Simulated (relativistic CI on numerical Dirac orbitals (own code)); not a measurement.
**Radial parameters of Lr²⁸⁺**

Computed by Dirac-Coulomb-Breit CI, KLI orbitals optimised for each configuration, a model potential for QED, unscaled Slater integrals (own radial code, finite nucleus).

Slater integrals F^k, G^k are unscaled and averaged over j, outside the closed core [Kr] 4d10 4f14; ζ comes from projecting the Hamiltonian with its Breit term on Σ l·s of the shell.

- 5s²5p⁶5d⁷: F^2(5d,5d) = 166190, F^4(5d,5d) = 115020, ζ(5d) = 70641 cm⁻¹; <r>(5d) = 0.6268, <r^2>(5d) = 0.4417 (bohr units).
- 5s²5p⁶5d⁶5f: F^2(5d,5d) = 166250, F^4(5d,5d) = 115050, ζ(5d) = 70858, F^2(5d,5f) = 156440, F^4(5d,5f) = 106990, G^1(5d,5f) = 193690, G^3(5d,5f) = 124550, G^5(5d,5f) = 91136, ζ(5f) = 11711 cm⁻¹; <r>(5d) = 0.6265, <r^2>(5d) = 0.4413, <r>(5f) = 0.6795, <r^2>(5f) = 0.5234 (bohr units).
- 5s²5p⁵5d⁸: ζ(5p) = 714750, F^2(5d,5d) = 166280, F^4(5d,5d) = 115070, F^2(5p,5d) = 171720, G^1(5p,5d) = 211690, G^3(5p,5d) = 135400, ζ(5d) = 70941 cm⁻¹; <r>(5p) = 0.5702, <r^2>(5p) = 0.3647, <r>(5d) = 0.6264, <r^2>(5d) = 0.4412 (bohr units).

(1) Give the Racah parameters of the d shell in 5s²5p⁶5d⁷.

Averages of the first 10 configurations, taken without configuration mixing, which lowers the lowest level and can move excited configurations by several eV; other configurations of the list can lie among them:

| Configuration | Parity | States | Average energy above the lowest level (eV) |
| --- | --- | --- | --- |
| 5s²5p⁶5d⁷ | even | 120 | 29.8 |
| 5s²5p⁶5d⁶5f | odd | 2940 | 209.0 |
| 5s²5p⁵5d⁸ | odd | 270 | 231.6 |
| 5s²5p⁴5d⁹ | even | 150 | 435.9 |
| 5s²5p⁶5d⁶6s | even | 420 | 220.4 |
| 5s²5p⁶5d⁶5g | even | 3780 | 375.5 |
| 5s5p⁶5d⁸ | even | 90 | 415.5 |
| 5s²5p⁶5d⁶6p | odd | 1260 | 296.3 |
| 5s²5p⁶5d⁵5f6s | odd | 7056 | 400.9 |
| 5s²5p⁶5d⁵6s² | even | 252 | 414.9 |

Results:

(1) B = F²/49 − 5F⁴/441 = 2088 cm⁻¹ and C = 35F⁴/441 = 9128 cm⁻¹.

The calculation behind this took 1.7 s on one thread (processor not recorded).
